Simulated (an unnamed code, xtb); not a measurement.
# CH6AlClSi: 5 structures ranked

5 gas-phase structures of CH6AlClSi, found in a search over its isomers (lower ones may exist). Each was relaxed with GFN2-xTB; where two conformers were screened, the lower at r2SCAN-D4/def2-SVP is listed:

A. `[CH3][Al]([SiH3])[Cl]`, a singlet
B. `[AlH2][CH2][SiH2]Cl`, a singlet
C. `[SiH3][CH2][AlH][Cl]`, a singlet
D. a singlet given by its coordinates
E. `C[SiH2][AlH][Cl]`, a singlet

D (Å):

```yaml
atoms:
  - { symbol: C, position_ang: [0.3896, -0.5864, -1.8780] }
  - { symbol: Al, position_ang: [-1.6623, -0.5613, -2.2338] }
  - { symbol: Cl, position_ang: [-1.9928, -0.9166, -0.0439] }
  - { symbol: Si, position_ang: [0.1899, -0.9558, -0.0528] }
  - { symbol: H, position_ang: [-2.3216, 0.8256, -2.4818] }
  - { symbol: H, position_ang: [-2.2649, -1.8326, -2.8992] }
  - { symbol: H, position_ang: [0.9269, 0.3547, -2.0362] }
  - { symbol: H, position_ang: [0.9873, -1.3532, -2.3805] }
  - { symbol: H, position_ang: [0.4835, 0.0501, 0.9630] }
  - { symbol: H, position_ang: [0.4484, -2.2934, 0.4724] }
```

Close contacts (Å): C1–Al2 2.08, C1–Si4 1.87, Al2–Cl3 2.24, Cl3–Si4 2.18, C1–H7 1.10, C1–H8 1.09, Al2–H5 1.56, Al2–H6 1.56, Si4–H9 1.46, Si4–H10 1.46.

Q: Estimate their order in r2SCAN-D4/def2-SVP energy at these geometries, lowest first.

A: Calculated order at r2SCAN-D4/def2-SVP: A (0.0), C (7.5), E (21.0), D (77.0), B (87.4) kJ/mol.

Energies above the lowest of each column, in kJ/mol; the last columns are at PBE-D3(BJ)/def2-SVP geometries and were run for some of them only (a dash: not run or not comparable):

| structure | GFN2-xTB | HF/STO-3G | r2SCAN-D4/def2-SVP | PBE-D3(BJ)/def2-SVP | CCSD(T)/def2-SVP + ΔMP2/def2-TZVPP |
| --- | --- | --- | --- | --- | --- |
| A | 27.9 | 0.0 | 0.0 | 0.0 | 1.6 |
| C | 0.0 | 17.7 | 7.5 | 12.4 | 0.0 |
| E | 6.7 | 31.9 | 21.0 | 15.4 | – |
| D | 12.3 | 123.3 | 77.0 | 60.5 | – |
| B | 81.1 | 137.3 | 87.4 | – | – |

CCSD(T)/def2-SVP + ΔMP2/def2-TZVPP has A and C within 1 kcal/mol of each other at the bottom, and every level picks one of them. CCSD(T)/def2-SVP + ΔMP2/def2-TZVPP orders those it was run on as C (0.0), A (1.6) kJ/mol. Less than 1 kcal/mol parts C and A, so the order within that pair means little. Flexible structures stand in one conformer each, not always the lowest. Frequencies (PBE-D3(BJ)/def2-SVP) were run for A, C alone. ΔMP2 is the change of the MP2 energy from the smaller to the larger basis.

Over these structures GFN2-xTB departs from r2SCAN-D4/def2-SVP by 21.2 kJ/mol on average once a common shift is removed. The r2SCAN-D4/def2-SVP energy: about 5.1 s on a shared host (unnamed code).

Hardware used for the timed runs behind this: 2 threads of AMD EPYC (Zen 3). The machines were shared, and the unnamed code was a development build.
